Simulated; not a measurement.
`C=CCCCC` + `C=CC(=O)O` → `C=CC(=O)OCCCC` + `C=C`  (substitution at a C–C bond)

Program: an electronic-structure code. Geometries: PBE0-D4/def2-TZVP. ΔE: electronic, gas phase. CBS: MP2 limit from def2 TZ/QZ plus the TZ coupled-cluster correction, frozen cores. This one scheme is used for every species. Functionals use def2-TZVPP. B3LYP here is the variant with VWN-RPA as its local correlation; programs differ in this. One conformer a species, not always the lowest.

Is it downhill or uphill in electronic energy at CCSD(T)/CBS, and by how much? (An estimate is asked.)

The program gave: Uphill: ΔE = +40.3 kJ/mol.

What do these levels give: PBE0-D4, B3LYP-D4, ωB97M-V, PBE, r2SCAN, HF/def2-TZVPP, MP2/def2-TZVPP, SCS-MP2/def2-TZVPP, CCSD/def2-TZVPP, HF/def2-QZVPP, HF/CBS(def2), CCSD/CBS(def2)? (Best estimate.)

Computed: PBE0-D4 43.8, B3LYP-D4 36.5, ωB97M-V 38.8, PBE 42.0, r2SCAN 39.6, HF/def2-TZVPP 33.7, MP2/def2-TZVPP 45.0, SCS-MP2/def2-TZVPP 40.7, CCSD/def2-TZVPP 38.8, HF/def2-QZVPP 33.8, HF/CBS(def2) 33.9, CCSD/CBS(def2) 41.2 kJ/mol.

Largest T1 diagnostic among the species: 0.015.

In def2-TZVPP, CCSD(T) changes the Hartree–Fock value by +4.2 kJ/mol (the triples alone add −0.9 kJ/mol) and MP2 changes it by +11.3 kJ/mol.

Wall-clock times of runs on species here: CCSD(T)/def2-TZVPP single point (4 runs), 2.7 to 29 s each. They ran on 2 to 5 threads of AMD EPYC 7R13 or AMD EPYC 9R45, plus one NVIDIA H100 GPU for 2 of the runs. Shared hosts and GPUs; development build.
